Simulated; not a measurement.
## Worked example: C4H9F + GaH2(NH2) → C4H11N + GaH2F

Species: C4H9F `CC(C)CF`, singlet; GaH2(NH2), singlet; C4H11N (isobutylamine) `CC(C)CN`, singlet; GaH2F `[F][GaH2]`, singlet. The partners trade F for NH2: C–F and Ga–NH2 bonds give way to C–NH2 and Ga–F.

Shapes, held fixed at every level: PBE0-D4/def2-TZVP. Flexible molecules stand in one conformer, not always the lowest. Programs: an electronic-structure code. The zero-point and thermal change to 298 K, harmonic and unscaled (PBE0-D4/def2-TZVP), is +2.0 kJ/mol.

At CCSD(T)/def2-TZVPP; 1 Eh = 2625.50 kJ/mol:

| species | energy (Eh) |
| --- | --- |
| C4H9F | -257.292821 |
| GaH2(NH2) | -1980.546097 |
| C4H11N | -213.425688 |
| GaH2F | -2024.431262 |

Work out ΔH(298 K) of the reaction at this level.


1. Products less reactants: (-213.425688) + (-2024.431262) − [(-257.292821) + (-1980.546097)] = -0.018032 Eh = -47.3 kJ/mol.
2. With the thermal change: -47.3 + (+2.0) = -45.3 kJ/mol.

Other levels give -55.6 (MP2/def2-SVP) to -43.7 kJ/mol (r2SCAN-D4/def2-TZVPP). No measured value is set beside it here. Relativity is left out for Ga. Outer-core shells of Ga are correlated in most correlated rows, in sets that cover them unevenly.

Run times: 24 timed runs behind this (inputs of 4 to 16 atoms) needed 0.45 s to 16 min of wall time each (median 5.8 s), on 2 to 4 threads of AMD EPYC 9R45 or Arm Neoverse V1 (where recorded). Some hosts were shared, so the times are rough. The program was a development build.
